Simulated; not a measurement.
Calculated with an electronic-structure code (gas phase, PBE0-D4/def2-TZVP geometries, no zero-point term in ΔE). CCSD(T)/CBS is the MP2 limit (def2-TZVPP, def2-QZVPP) plus CCSD(T) − MP2 in def2-TZVPP, frozen cores. Functionals use def2-TZVPP. For Se outer-core shells are correlated without core-valence functions, which leaves a few kJ/mol of doubt a bond. Scalar relativity is left out up to krypton. Each species was taken in one conformer, which may not be the lowest. Close contacts that the SMILES don't draw, and that count in the energies: S···B 2.11 Å in `BCS[SiH](F)Cl`.

Reaction (ligand exchange at the Si–S bond): `BCS[SiH](F)Cl` + `C[SeH]` → `C[Se][SiH](F)Cl` + `BCS`

```tsv
level	ΔE (kJ/mol)
BHLYP	11.2
MP2/CBS(def2)	33.7
```

Question: What does CCSD(T)/CBS give? (An estimate is asked.)

Answer: the program gave: +27.7 kJ/mol. The listed levels differ from it by -16.5, 6.0 kJ/mol.

Largest T1 diagnostic among the species: 0.012.

Leaving LDA and LC-ωPBE aside and taking each functional with its dispersion term where it has one, the values, not all of them listed here, spread over 27.1 kJ/mol, from BHLYP-D4 to revPBE-D4. LDA lies +17.9 kJ/mol from PBE without D4. From PBE to PBE0 (25 % exact exchange), in def2-TZVPP and without D4, ΔE moves by −5.5 kJ/mol.

CCSD(T)/CBS has its own doubt, a few kJ/mol and more with outer-core shells, so smaller differences from it don't rank the levels.

Wall times of runs on species here (6 to 11 atoms): revPBE-D4/def2-TZVPP single point (4 runs), 1.3 to 4 s each; PBE0-D4/def2-TZVPP single point (4 runs), 1.5 to 7 s each; MP2/def2-QZVPP single point (4 runs), 9.5 to 44 s each; CCSD(T)/def2-TZVPP single point (4 runs), 17 s to 7.1 min each. They ran on 2 to 4 threads of Arm Neoverse V1 (where recorded). Some hosts were shared with other jobs. The program was a development build.
